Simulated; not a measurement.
`BC1=C(S)C1` + `O[SiH](F)F` → `B[Si](O)(F)F` + `SC1=CC1`  (formal exchange of groups at a B–C bond)

Isolated molecules relaxed with PBE0-D4/def2-TZVP; ΔE leaves out vibrations. CBS: MP2 limit from def2 TZ/QZ plus the TZ coupled-cluster correction, frozen cores. Functionals use def2-TZVPP. HSE06 is defined as in plane-wave codes. One conformer a species, not always the lowest.

```tsv
level	ΔE (kcal/mol)
HSE06-D4	22.1
BHLYP-D4	21.9
CAM-B3LYP-D4	21.7
ωB97X-V	19.7
BLYP	23.7
CAM-B3LYP	21.6
CCSD/def2-SVP	20.5
HF/def2-TZVPP	20.3
```

(1) What does CCSD(T)/CBS give? (Estimate.)

Largest T1 diagnostic among the species: 0.013.

## Answers

(1) Computed: +20.7 kcal/mol. The listed levels differ from it by 1.4, 1.2, 1.0, -1.0, 3.0, 0.9, -0.2, -0.4 kcal/mol.

At CCSD(T), def2-SVP lies +0.9 kcal/mol from the extrapolated value and def2-TZVPP +0.4 kcal/mol. From BLYP to BHLYP (50 % exact exchange), in def2-TZVPP and without D4, ΔE moves by −1.8 kcal/mol.

CCSD(T)/CBS has its own doubt, a few kJ/mol and more with outer-core shells, so smaller differences from it don't rank the levels.

Wall times of runs on species here (6 to 10 atoms): HSE06-D4/def2-TZVPP single point, 2.1 s; PBE0-D4/def2-TZVP vibrational analysis (4 runs), 49 s to 3.9 min each. They ran on 2 threads of Arm Neoverse V1 or Arm Neoverse V2 (where recorded). Some hosts were shared, and the program was a development build.
